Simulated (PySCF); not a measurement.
## Computed vibrations of Ac(HCOO)3

Ac(HCOO)3 (singlet). PySCF 2.14.0, RKS PBE, Ac Stuttgart RSC 1997 with ECP60, O def2-SVP, C def2-SVP, H def2-SVP; non-relativistic Hamiltonian with scalar-relativistic core potentials where named; density fitting; no spin-orbit coupling. Central differences of gradients.

```xyz
13

Ac    0.0000    0.0000    0.0000
O     2.2853   -0.1481    1.1084
O     2.2853    0.1481   -1.1084
C     2.8984    0.0000    0.0000
H     4.0197    0.0000    0.0000
O    -1.0144    2.0532    1.1084
O    -1.2709    1.9051   -1.1084
C    -1.4492    2.5101    0.0000
H    -2.0099    3.4812    0.0000
O    -1.2709   -1.9051    1.1084
O    -1.0144   -2.0532   -1.1084
C    -1.4492   -2.5101    0.0000
H    -2.0099   -3.4812    0.0000
```

Run from Python with OMP_NUM_THREADS=4. Where DIIS fails, smearing, a level shift and second-order steps follow.
It took 4.3 min on 4 threads of Arm Neoverse V1, on a shared host.

What are the harmonic wavenumbers and infrared intensities?

Modes are labelled in D3; negative numbers are unstable modes, those under 60 cm⁻¹ near the noise; a finer grid moves soft modes by up to 10 cm⁻¹.
```csv
cm⁻¹,km/mol,symmetry
44,6.4,a2
52,0.7,e
52,0.7,e
58,0.0,a1
73,0.0,e
73,0.0,e
202,3.9,a2
233,8.0,a2
233,3.7,e
233,3.7,e
249,3.2,e
249,3.2,e
274,0.0,a1
285,125.9,e
285,125.9,e
774,99.1,e
774,99.1,e
784,0.0,a1
1025,0.0,e
1025,0.0,e
1026,0.0,a2
1308,1.3,e
1308,1.3,e
1309,132.0,a2
1358,215.7,e
1358,215.7,e
1363,0.0,a1
1565,8.8,e
1565,8.8,e
1577,898.8,a2
2941,155.0,e
2941,155.0,e
2943,0.0,a1
```

Is this a minimum?

Yes, within the noise of the softest modes. Ideal gas at 298.15 K and 1 bar: S = 480.7 J/(mol K), Cp = 166.3 J/(mol K), H − H(0 K) = 35.5 kJ/mol (rigid rotor, harmonic modes, spin degeneracy alone; the modes under 60 cm⁻¹ make these uncertain).
